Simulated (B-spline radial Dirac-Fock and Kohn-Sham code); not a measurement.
**X-ray scattering factor of Ag²¹⁺**

System: the Ag²¹⁺ ion, configuration [Ar] 3d8.

The run's input, task.json:

```json
{"items": [{
  "Z": 47,
  "q": 21,
  "cfg": [[1, 0, 2], [2, 0, 2], [2, 1, 6], [3, 0, 2], [3, 1, 6], [3, 2, 8]],
  "A": 107,
  "rrms": 4.5454,
  "do": ["scatter"],
  "s": [0.0, 0.05, 0.06, 0.08, 0.1, 0.12, 0.14, 0.18, 0.22, 0.27, 0.32, 0.4, 0.49, 0.59, 0.73, 0.89, 1.09, 1.33, 1.63, 2.0, 2.44, 2.99, 3.66],
  "pz": [0, 0.1, 0.14, 0.2, 0.27, 0.38, 0.54, 0.75, 1.1, 1.5, 2.1, 2.9, 4.1, 5.7, 8.0, 11.0, 16.0, 22.0, 31.0, 43.0, 60.0],
  "hv_scatter": [1000, 8047.8, 17479.3, 30000, 50000, 100000, 200000, 500000]
}]}
```

Command: `python xray_run.py task.json out`

Method: Dirac-Fock densities. Computed with a radial atomic solver. f₀ is the Fourier transform of the spherical electron density, S the Waller-Hartree incoherent function, and s = sin θ/λ. The electron scattering factor follows from the Mott-Bethe formula f_e = 0.023934 Å⁻¹·(Z − f₀)/s².

| s (Å⁻¹) | f₀ | S | f_e (Å) |
| --- | --- | --- | --- |
| 0 | 26.000 | 0.000 | – |
| 0.05 | 25.958 | 0.037 | 201.450 |
| 0.06 | 25.939 | 0.053 | 140.019 |
| 0.08 | 25.892 | 0.094 | 78.937 |
| 0.1 | 25.832 | 0.146 | 50.664 |
| 0.12 | 25.758 | 0.210 | 35.306 |
| 0.14 | 25.672 | 0.285 | 26.044 |
| 0.18 | 25.461 | 0.467 | 15.911 |
| 0.22 | 25.200 | 0.691 | 10.780 |
| 0.27 | 24.809 | 1.027 | 7.286 |
| 0.32 | 24.349 | 1.418 | 5.294 |
| 0.4 | 23.486 | 2.144 | 3.517 |
| 0.49 | 22.359 | 3.078 | 2.456 |
| 0.59 | 20.962 | 4.215 | 1.790 |
| 0.73 | 18.864 | 5.889 | 1.264 |
| 0.89 | 16.438 | 7.787 | 0.923 |
| 1.09 | 13.628 | 9.982 | 0.672 |
| 1.33 | 10.852 | 12.242 | 0.489 |
| 1.63 | 8.412 | 14.505 | 0.348 |
| 2 | 6.653 | 16.624 | 0.241 |
| 2.44 | 5.534 | 18.498 | 0.167 |
| 2.99 | 4.619 | 20.233 | 0.113 |
| 3.66 | 3.647 | 21.749 | 0.077 |

f₀ starts at the number of electrons, 26, and has fallen to half at s ≈ 1.14 Å⁻¹. The sum of ⟨r²⟩ over the electrons is 2.293 bohr². For an ion f_e diverges as s goes to zero, because of the net charge.
